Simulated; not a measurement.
Species: B2+. Configuration: [He] 2s1 (the NIST ground configuration). All-electron calculation, scalar-relativistic Kohn-Sham, PBE, spin-polarised, spherical densities, finite nucleus; open shells are filled with parallel spins first; Fermi nuclear charge, rms radius 2.406 fm. Program: a radial shooting solver on a logarithmic mesh with Libxc functionals.

X-ray form factor f0, the Fourier transform of the density (f0(0) = 3):

| sin(theta)/lambda (1/angstrom) | f0 (electrons) |
|---|---|
| 0.05 | 2.939 |
| 0.1 | 2.776 |
| 0.15 | 2.553 |
| 0.2 | 2.319 |
| 0.25 | 2.108 |
| 0.3 | 1.935 |
| 0.4 | 1.695 |
| 0.5 | 1.536 |
| 0.6 | 1.402 |
| 0.8 | 1.139 |
| 1 | 0.891 |
| 1.25 | 0.638 |
| 1.5 | 0.453 |
| 2 | 0.232 |

Run time: the calculation behind this took 0.06 s (wall time) on one thread (processor not recorded).
